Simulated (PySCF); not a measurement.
# Structure elucidation problem

The spectra below were simulated for a compound C$_{6}$H$_{8}$O$_{2}$.

$^{1}$H NMR (400 MHz, computed): δ 6.20 (br s, 1H), 2.44 (t, 2H), 1.58 (m, 2H), 1.28 (t, 3H).

$^{13}$C{$^{1}$H} NMR (computed): δ 158.5 (C), 99.4 (C), 79.4 (C), 25.6 (CH2), 23.1 (CH2), 15.1 (CH3).

All values are calculated (PySCF): shieldings: GIAO PBE0/pcSseg-1, GFN2-xTB geometry. One conformer, no solvent model, non-relativistic, equivalent nuclei averaged.

References, each an isolated molecule treated in the same way: $^{1}$H, $^{13}$C against TMS.

Choose the structure that fits.
A. C/C=C\C=C\C(=O)O
B. C=CC(=C)C(=O)OC
C. CCCC#CC(=O)O
D. C=COC(=O)/C=C/C

Answers

C. 

- The formula gives 3 degrees of unsaturation (no ring in the answer).
- 6 carbon signals for 6 carbons: no two carbons are equivalent.
- Carbon types of the structure: 3 × C, 2 × CH2, 1 × CH3, leaving 1 H on heteroatoms.
- δC 158.5: carboxylic acid carbon; lone-pair donation from the attached heteroatom keeps it upfield of a ketone carbonyl.
- δC 99.4, 79.4: alkyne carbon; the triple bond shields along its axis, which puts it between sp3 and sp2 carbons.
- δC 25.6: sp3 CH2; saturated and bonded to C and H only.
- δC 23.1: propargylic sp3 CH2; saturated and bonded to C and H only.
- δH 6.20: hydrogen on an acid hydroxyl oxygen; exchangeable; this is the value without hydrogen bonding to other molecules.

The others: C/C=C\C=C\C(=O)O would give 5 signals for carbon-bound and other non-exchanging H, not 3; C=COC(=O)/C=C/C would give 6 signals for carbon-bound and other non-exchanging H, not 3; C=CC(=C)C(=O)OC would give 6 signals for carbon-bound and other non-exchanging H, not 3.

OH/NH shifts are gas-phase values; hydrogen bonding in solution moves them, usually downfield. Shifts are as computed. Against solution values, carbons near 30 ppm lie about +3 ppm off and those near 130 ppm about +5 ppm (rms about the fit 2.1 ppm; single classes can miss by 10 ppm). Of 1328 compounds with measured shifts, 309 miss one by over three times the rms of a fit or turn the order of signals round; such compounds aren't used in these exercises. Signals without a measured value on file couldn't be tested in this way; 1H shifts scatter by 0.2 ppm about their fit, and single ones miss by 0.5 ppm. Hydrogen bonding in solution deshields acid and N–H amide carbonyl carbons by as much as 10 ppm beyond these values. Multiplicities follow the n + 1 count of equivalent neighbours, as no J values were calculated; m marks all less simple cases, F and P coupling included.

Time and hardware: 4 timed runs behind this (PBE0/pcSseg-1 NMR shielding; inputs of 16 atoms) took 15 to 28 s of wall time each, on one thread of AMD EPYC 9R45 or Arm Neoverse V1. The hosts were shared with other jobs, which can slow a run.
